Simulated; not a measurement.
# Molecular dynamics of Si16C

Input:

```yaml
crystal:
  lattice:
    - [0.0, 5.43, 5.43]
    - [5.43, 0.0, 5.43]
    - [5.43, 5.43, 0.0]
  atoms:
    - { symbol: Si, position: [0.00406896, 0.01977041, -0.0198807] }
    - { symbol: Si, position: [0.11321232, 0.14808667, 0.11599393] }
    - { symbol: Si, position: [-0.01104351, 0.01607115, 0.48946052] }
    - { symbol: Si, position: [0.10626014, 0.15596821, 0.60653951] }
    - { symbol: Si, position: [-0.01291697, 0.52100033, -0.02261847] }
    - { symbol: Si, position: [0.12438863, 0.65253607, 0.07646695] }
    - { symbol: Si, position: [-0.02790435, 0.530382, 0.47241217] }
    - { symbol: Si, position: [0.10323844, 0.642349, 0.60399333] }
    - { symbol: Si, position: [0.4859108, 0.01846542, -0.01351731] }
    - { symbol: Si, position: [0.6437685, 0.06916288, 0.14420476] }
    - { symbol: Si, position: [0.47977384, 0.01941221, 0.50457349] }
    - { symbol: Si, position: [0.61551609, 0.14777558, 0.61378594] }
    - { symbol: Si, position: [0.55711829, 0.42556277, 0.05692099] }
    - { symbol: Si, position: [0.62000849, 0.64455438, 0.12090176] }
    - { symbol: Si, position: [0.47657116, 0.52063937, 0.48793537] }
    - { symbol: Si, position: [0.57605462, 0.65222938, 0.62477171] }
    - { symbol: C, position: [0.39502756, 0.56153625, 0.89535115] }
magnetization:
  spin_polarized: true
basis:
  ecutwfc: 420.0
kpoints:
  mp_grid: { grid: [2, 2, 2] }
hamiltonian:
  xc: pbe
  dispersion: d3bj
  pseudopotentials: { kind: paw, paw: { folder: soft_1 } }
scf:
  occupations: { method: fermi_dirac, width: 0.05 }
  lower_state_search: "off"
md:
  timestep: 1
  n_steps: 190
  ensemble: nvt_nose_hoover
  temperature: 900.0
  initial_velocities: maxwell_boltzmann
  seed: 304291
  nose_hoover: { tau: 200.0, chain_length: 1 }
```

Command:

```bash
$ dft run input.yaml --threads 1 --pin off --max-ram 3072MiB --backend cpu --events-out ev --progress --plain --runs-dir out
```

It starts from a relaxed structure.

Output, in part (warnings, step lines):

```
WARN: dispersion: an atom stands within reach of a switch of its C6 between two reference coordination numbers of its element: through that C6 alone, e_disp changes by 0.025 eV or more while the distances to its neighbours run over a stretch of 0.05 Å that contains this geometry (sites counted from …
md step     0: t =     0.00 fs  T =   900.0 K  F+E_penalty+E_count = -10424.34797065 eV  E_kin = 1.861344 eV  conserved = -10422.48662667 eV  (13 SCF iters)
md step     1: t =     1.00 fs  T =   894.5 K  F+E_penalty+E_count = -10424.33653081 eV  E_kin = 1.849981 eV  conserved = -10422.48654984 eV  (7 SCF iters)
md step     2: t =     2.00 fs  T =   878.5 K  F+E_penalty+E_count = -10424.30322499 eV  E_kin = 1.816820 eV  conserved = -10422.48640535 eV  (7 SCF iters)
md step     3: t =     3.00 fs  T =   852.9 K  F+E_penalty+E_count = -10424.25019755 eV  E_kin = 1.763997 eV  conserved = -10422.48620422 eV  (7 SCF iters)
md step     4: t =     4.00 fs  T =   819.4 K  F+E_penalty+E_count = -10424.18050590 eV  E_kin = 1.694556 eV  conserved = -10422.48596105 eV  (7 SCF iters)
md step     5: t =     5.00 fs  T =   779.5 K  F+E_penalty+E_count = -10424.09788836 eV  E_kin = 1.612221 eV  conserved = -10422.48569342 eV  (7 SCF iters)
md step     6: t =     6.00 fs  T =   735.5 K  F+E_penalty+E_count = -10424.00648644 eV  E_kin = 1.521116 eV  conserved = -10422.48542056 eV  (7 SCF iters)
md step     7: t =     7.00 fs  T =   689.2 K  F+E_penalty+E_count = -10423.91054144 eV  E_kin = 1.425468 eV  conserved = -10422.48516039 eV  (6 SCF iters)
[... lines left out ...]
md step   190: t =   190.00 fs  T =   474.1 K  F+E_penalty+E_count = -10423.01220473 eV  E_kin = 0.980592 eV  conserved = -10422.48465003 eV  (6 SCF iters)
```

The steps, from the saved trajectory:

```
time (fs)  T (K)  potential energy less start (eV)  conserved less start (meV/atom)
        0    900                             0.000                             0.00
        6    735                             0.341                             0.07
       12    484                             0.864                             0.13
       18    377                             1.085                             0.11
       24    381                             1.077                             0.10
       30    448                             0.943                             0.11
       36    562                             0.711                             0.07
       42    578                             0.683                             0.05
       48    416                             1.024                             0.09
       54    262                             1.348                             0.13
       60    258                             1.360                             0.10
       66    314                             1.248                             0.08
       72    348                             1.185                             0.09
       78    359                             1.171                             0.07
       84    302                             1.298                             0.10
       90    270                             1.372                             0.13
       96    376                             1.162                             0.10
      102    506                             0.907                             0.07
      108    534                             0.867                             0.07
      114    479                             1.001                             0.11
      120    474                             1.028                             0.10
      126    518                             0.957                             0.09
      132    575                             0.861                             0.11
      138    672                             0.686                             0.08
      144    704                             0.651                             0.07
      150    602                             0.892                             0.10
      156    479                             1.171                             0.14
      162    503                             1.143                             0.11
      168    574                             1.022                             0.08
      174    576                             1.047                             0.11
      180    584                             1.060                             0.09
      186    528                             1.205                             0.10
```

The run went to its last step. The conserved energy stayed within 0.15 meV per atom of its start (net change 0.12 meV per atom), so the integration is sound. The mean temperature of the second half is 39 % below the set value. A run of 0.19 ps of so small a system gives no equilibrium averages. Limits of this set-up: coarse k mesh, a small cell, in which the defect meets its images, a typed lattice constant that wasn't relaxed here.

Mean squared displacements from the first frame to the last, about the centre of mass: Si 0.06 Å², C 0.14 Å².

Last frame:

```xyz
17
Lattice="0.0000 5.4300 5.4300 5.4300 0.0000 5.4300 5.4300 5.4300 0.0000" Properties=species:S:1:pos:R:3
Si -0.086 -0.036 0.143
Si 1.452 1.343 1.216
Si 3.047 2.642 -0.068
Si 4.205 3.785 1.637
Si 2.472 -0.165 2.773
Si 3.859 1.057 4.180
Si 5.521 2.453 2.884
Si 6.723 3.878 4.171
Si 0.366 2.515 2.820
Si 1.200 4.405 4.075
Si 2.706 5.345 2.585
Si 4.289 6.624 3.794
Si 2.745 3.284 5.346
Si 4.133 3.871 7.044
Si 5.236 5.175 5.534
Si 6.804 6.573 6.470
C 7.618 7.027 4.967
```

Run time: 21 min on 1 thread of Intel(R) Xeon(R) Processor @ 2.70GHz (shared host), peak memory 0.66 GiB.
